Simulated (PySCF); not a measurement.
**Unknowns**

Computational details: coordinates at the GFN2-xTB level, shielding tensors at PBE0/pcSseg-1 (GIAO), couplings computed with B3LYP/pcJ-1, in PySCF 2.14.0 with density-fitted response routines (single conformer, non-relativistic Hamiltonian, averaged over atoms made equivalent by symmetry, fast rotation or ring inversion, in vacuum).

References, each an isolated molecule treated in the same way: $^{1}$H, $^{13}$C vs TMS. Multiplet labels drop J under 1 Hz and among equivalent protons, and merge close values. Unscaled 3J(H,H) run several per cent high. Where no couplings were computed, multiplicities follow the n + 1 count of equivalent neighbours, and m marks all less simple cases (inequivalent or close neighbours, rings, F or P nearby). One-bond C–F couplings are unscaled and too large by tens of Hz. Shifts are as computed. Against solution values, carbons near 30 ppm lie about +3 ppm off and those near 130 ppm about +5 ppm. Of 1211 compounds with measured shifts, 218 miss one by over three times the rms of a fit or turn the order of signals round; such compounds aren't used in these exercises.

**Question.** C$_{3}$H$_{2}$F$_{4}$. $^{1}$H NMR (400 MHz, computed): δ 5.60 (dd, J = 38.3, 5.2 Hz, 1H), 5.51 (ddq, J = 13.2, 5.2, 1.9 Hz, 1H). $^{13}$C{$^{1}$H} NMR (computed): δ 164.9 (C, dq, J = 344.6, 39.2 Hz), 127.8 (C, qd, J = 344.1, 39.6 Hz), 104.5 (CH2, dq, J = 13.0, 2.9 Hz). What is it?

**Answer.** `FC(=C)C(F)(F)F`. Rings plus π bonds: 1 (no ring in the answer). 3 carbon signals for 3 carbons: no two carbons are equivalent. Carbon types of the structure: 2 × C, 1 × CH2, which accounts for all hydrogens. δC 164.9: fully substituted alkene carbon; an sp2 carbon of a C=C bond. δC 127.8: CF3 carbon; 3 electronegative neighbours deshield it. δC 104.5: terminal =CH2 carbon; as expected for a trigonal carbon in a double bond. δH 5.60, 5.51: hydrogen on a terminal =CH2 carbon; a vinylic proton, deshielded by the sp2 carbon and the C=C anisotropy. The protons at 5.51 and 5.60 share a coupling of 5.2 Hz (geminal).

The shifts were computed for this structure.

**Question.** C$_{9}$H$_{8}$N$_{2}$. $^{1}$H NMR (400 MHz, computed): δ 8.02 (m, 1H), 7.87 (m, 1H), 7.75 (s, 1H), 7.64 (d, 1H), 7.38 (d, 1H), 2.50 (s, 3H). $^{13}$C{$^{1}$H} NMR (computed): δ 161.2 (CH2), 157.3 (C), 140.5 (CH), 139.8 (C), 139.3 (CH), 129.5 (CH), 123.9 (C), 102.1 (C), 23.3 (CH3). Give a structure.

**Answer.** SMILES c1c(C)ccc(N=C)c1C#N. The formula gives 7 degrees of unsaturation (1 ring in the answer). 9 carbon signals for 9 carbons: no two carbons are equivalent. Carbon types of the structure: 4 × C, 3 × CH, 1 × CH2, 1 × CH3, which accounts for all hydrogens. δC 161.2: C=N carbon. δC 157.3: aromatic carbon bearing nitrogen; an ipso carbon deshielded by its heteroatom. δC 139.8, 102.1: substituted aromatic carbon. δC 123.9: nitrile carbon; C≡N carbons fall here, among the sp2 signals but without a proton.

The data come from this structure; uniqueness wasn't tested.

Wall times: PBE0/pcSseg-1 NMR shielding (2 runs, 9 to 19 atoms), 9.3 to 46 s each; B3LYP/pcJ-1 indirect spin-spin coupling (9 atoms), 43 s. They ran on one thread (processor not recorded). Each time covers all that its run computed.
